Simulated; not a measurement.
Frontier orbitals of CH5BSSn.

| atom | x (Å) | y (Å) | z (Å) |
| --- | --- | --- | --- |
| S1 | -0.559 | 1.721 | -0.506 |
| Sn2 | 1.514 | -0.019 | -0.957 |
| B3 | -0.438 | 0.278 | 0.689 |
| C4 | -0.331 | -1.072 | 0.080 |
| H5 | -1.207 | 1.102 | -1.511 |
| H6 | 2.178 | 0.653 | 0.540 |
| H7 | -0.194 | 0.606 | 1.807 |
| H8 | -0.849 | -1.333 | -0.842 |
| H9 | -0.114 | -1.937 | 0.701 |

Charge 0, multiplicity 1. Correlated methods include outer-core shells of Sn, which these sets cover unevenly. Sn takes the def2 core potential. The bonds changed during the relaxation, so this is another structure than the one it started from. The structure was optimised at the PBE0-D4/def2-TZVP level. It is one conformer, not always the lowest. Basis def2-TZVPP, the Gaussian-basis code of the program.

```csv
functional,HOMO (eV),LUMO (eV)
revPBE,-5.70,-2.21
```

(1) Give HOMO and LUMO (eV) with LDA (SPW92), PBE, BLYP, r2SCAN, B97M-V, PBE0, B3LYP, r2SCANh, r2SCAN0, HSE06 (plane-wave form), BHLYP, CAM-B3LYP, LC-ωPBE, ωB97X-V, ωB97M-V, HF. (Best estimate.)

Results:

(1) The program gave:
```tsv
functional	HOMO	LUMO
LDA (SPW92)	-5.94	-2.54
PBE	-5.76	-2.31
BLYP	-5.62	-2.20
r2SCAN	-5.95	-2.13
B97M-V	-5.83	-2.17
PBE0	-6.66	-1.59
B3LYP	-6.49	-1.79
r2SCANh	-6.29	-1.87
r2SCAN0	-6.80	-1.49
HSE06 (plane-wave form)	-6.27	-1.95
BHLYP	-7.42	-0.82
CAM-B3LYP	-7.83	-0.68
LC-ωPBE	-9.03	0.34
ωB97X-V	-8.73	0.26
ωB97M-V	-8.67	0.06
HF	-8.51	1.13
```

B3LYP here is the variant with VWN-RPA as its local correlation; programs differ in this. LC-ωPBE has ω = 0.4 bohr⁻¹. Positive LUMOs are unbound and depend on the basis.

Wall-clock times of runs on this molecule (9 atoms): LC-wPBE/def2-TZVPP single point, 2.8 s; PBE0-D4/def2-TZVPP single point, 3.2 s; wB97X-V/def2-TZVPP single point, 8.5 s; wB97M-V/def2-TZVPP single point, 12 s; PBE0-D4/def2-TZVP relaxation, 34 s; PBE0-D4/def2-TZVP vibrational analysis, 2.1 min. They ran on 4 threads of Arm Neoverse V1. The hosts were shared, so the times are rough. The program was a development build.
